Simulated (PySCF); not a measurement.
## Steps of a relaxation of La(CH3)3

La(CH3)3 (singlet). PySCF 2.14.0, RKS r2SCAN, La lcecp-1-SVP with ECP46, C def2-SVP, H def2-SVP; non-relativistic Hamiltonian with scalar-relativistic core potentials where named; density fitting; no spin-orbit coupling. Origin of the start: displaced along the imaginary mode. Columns: position (Å) and force (eV/Å). Energies are counted from the last step; some of the 19 steps are shown. Forces carry noise of the integration grid, about 0.01 to 0.03 eV/Å.

Run from Python with OMP_NUM_THREADS=2. Where DIIS fails, smearing, a level shift and second-order steps follow.
It took 4.1 min on 2 threads of Intel(R) Xeon(R) Platinum 8259CL CPU @ 2.50GHz (Skylake/Cascade Lake), with other jobs on the host, from the converged density of the start.

```xyz
13
step 0  E = 0.256 eV
La    0.0000    0.0000    0.0349     0.00    0.00    0.18
C     2.5204   -0.0301   -0.1173     0.39    0.40    0.05
H     3.0079    0.6732   -0.8570    -0.26   -0.43    0.44
H     2.8590    0.3506    0.9002    -0.16   -0.24   -0.58
H     3.0106   -1.0248   -0.2500    -0.08    0.26    0.03
C    -1.2341    2.1978   -0.1173    -0.54    0.13    0.05
H    -2.0870    2.2683   -0.8570     0.50   -0.02    0.44
H    -1.7332    2.3007    0.9002     0.29   -0.02   -0.58
H    -0.6178    3.1196   -0.2500    -0.19   -0.20    0.03
C    -1.2863   -2.1677   -0.1173     0.15   -0.54    0.05
H    -0.9210   -2.9415   -0.8570    -0.24    0.44    0.44
H    -1.1259   -2.6513    0.9002    -0.13    0.26   -0.58
H    -2.3928   -2.0949   -0.2500     0.27   -0.06    0.03
```

```xyz
13
step 6  E = 0.043 eV
La    0.0000    0.0000    0.7386     0.00    0.00   -0.12
C     2.3631   -0.0156   -0.0795     0.21    0.12   -0.02
H     2.6348    0.7415   -0.8530    -0.12   -0.16    0.17
H     2.9769    0.2505    0.8203    -0.07   -0.09   -0.19
H     2.7544   -0.9911   -0.4463    -0.08    0.14    0.08
C    -1.1680    2.0543   -0.0795    -0.21    0.12   -0.02
H    -1.9596    1.9110   -0.8530     0.20   -0.02    0.17
H    -1.7054    2.4528    0.8203     0.11   -0.02   -0.19
H    -0.5189    2.8809   -0.4463    -0.08   -0.14    0.08
C    -1.1951   -2.0387   -0.0795     0.00   -0.24   -0.02
H    -0.6752   -2.6526   -0.8530    -0.08    0.18    0.17
H    -1.2715   -2.7033    0.8203    -0.04    0.11   -0.19
H    -2.2355   -1.8898   -0.4463     0.16    0.01    0.07
```

```xyz
13
step 12  E = 0.002 eV
La    0.0000    0.0000    0.9818     0.00    0.00   -0.01
C     2.2792    0.0067   -0.0259     0.02    0.05    0.09
H     2.3682    0.7445   -0.8472     0.01    0.03    0.01
H     3.0905    0.2377    0.6987    -0.04    0.00   -0.06
H     2.5232   -0.9783   -0.4652     0.02   -0.09   -0.03
C    -1.1454    1.9705   -0.0259    -0.05    0.00    0.09
H    -1.8289    1.6787   -0.8472    -0.03   -0.01    0.01
H    -1.7511    2.5576    0.6987     0.02   -0.04   -0.06
H    -0.4144    2.6743   -0.4652     0.07    0.06   -0.03
C    -1.1338   -1.9772   -0.0259     0.03   -0.04    0.09
H    -0.5393   -2.4232   -0.8472     0.03   -0.02    0.01
H    -1.3394   -2.7953    0.6987     0.02    0.04   -0.06
H    -2.1088   -1.6960   -0.4652    -0.09    0.03   -0.03
```

Where does the relaxation end?

It converges at step 18 in C3:
```xyz
13
step 18  E = 0
La    0.0000    0.0000    0.9964
C     2.2752    0.0011   -0.0188
H     2.3442    0.7698   -0.8151
H     3.1030    0.2134    0.6885
H     2.5139   -0.9694   -0.4991
C    -1.1386    1.9699   -0.0188
H    -1.8388    1.6452   -0.8151
H    -1.7363    2.5806    0.6885
H    -0.4175    2.6618   -0.4991
C    -1.1367   -1.9709   -0.0188
H    -0.5054   -2.4150   -0.8151
H    -1.3667   -2.7939    0.6885
H    -2.0965   -1.6925   -0.4991
```

How did the contacts change?


```json
{"contact": "La1–C2 (CH3)", "start (Å)": "2.525", "end (Å)": "2.491"}
{"contact": "La1–C6 (CH3)", "start (Å)": "2.525", "end (Å)": "2.491"}
{"contact": "La1–C10 (CH3)", "start (Å)": "2.525", "end (Å)": "2.491"}
```


No frequency check is given that shows the relaxed geometry to be a minimum.
